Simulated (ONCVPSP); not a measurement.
ruthenium: excitation energies, all-electron against ONCV

ruthenium, optimised norm-conserving Vanderbilt (ONCV), made with ONCVPSP 4.0.1 (PBEsol, scalar-relativistic). Core [Kr], reference 4d6 5s2. Waves: 5s: rc 2.10 bohr, ncon 3, nbas 7, qcut 3.7 1/bohr, 1 projector; p scattering state at 0.15 Ha: rc 2.20 bohr, ncon 3, nbas 8, qcut 3.9 1/bohr, 1 projector; 4d: rc 1.85 bohr, ncon 4, nbas 9, qcut 8.8 1/bohr, 2 projectors, debl 2.4 Ha. Local part: polynomial inside 1.55 bohr (lpopt 5, dvloc0 1 Ha). Core correction: none.

Energies are relative to the spin-unpolarised reference configuration 4d6 5s2; without spin polarisation the order of configurations can differ from experiment. Not all tests gave a result: 1 of 4 tests not solved or not reliable.

| valence configuration | charge | ΔE all-electron (eV) | error AE − PS (meV) |
| --- | --- | --- | --- |
| 4d7 5s1 | 0 | -1.675 | -60 |
| 4d7 5s0 | +1 | 5.625 | -114 |
| 4d6 5s1 | +1 | 8.455 | -5.3 |

Levels in the configuration 4d7 5s1:

```tsv
level	all-electron (eV)	pseudo (eV)
4d	-5.217	-5.158
5s	-4.269	-4.312
```

Note: ghosts flagged at negative energy: s at -65.3 eV (a further GHOST(-) flag falls on a real empty level of the atom); GHOST(+) flagged for p at 4.0 eV. A true bound ghost makes a file unfit for plane-wave use.

The ONCVPSP run behind this took 2.5 s of wall time on one thread (processor not recorded).
